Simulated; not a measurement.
Harmonic frequencies (cm⁻¹) at PBE0-D4/def2-TZVP from the program: 172, 204, 236, 262, 355, 373, 540, 871, 1077, 1104, 1114, 1176, 1250, 1271, 1436, 1453, 1474, 1484, 1487, 1495, 1577, 3020, 3026, 3071, 3079, 3146, 3157.

Each molecule was computed in one conformer, which needn't be the lowest.

(1) Which molecule is it?
A. `[CH2]N(C)BF`•
B. `C[S][Ga][CH3]`•
C. `C=C[Si](O)Cl`•
D. `CN(C)[B]F`•

Results:

(1) D.

Wall-clock times of runs on species here: PBE0-D4/def2-TZVP vibrational analysis (4 runs), 55 s to 2.8 min each. They ran on 2 to 4 threads of various AMD EPYC and Arm Neoverse processors (where recorded), plus one NVIDIA H100 GPU for one of the runs. Some shared hosts and GPUs; development build.
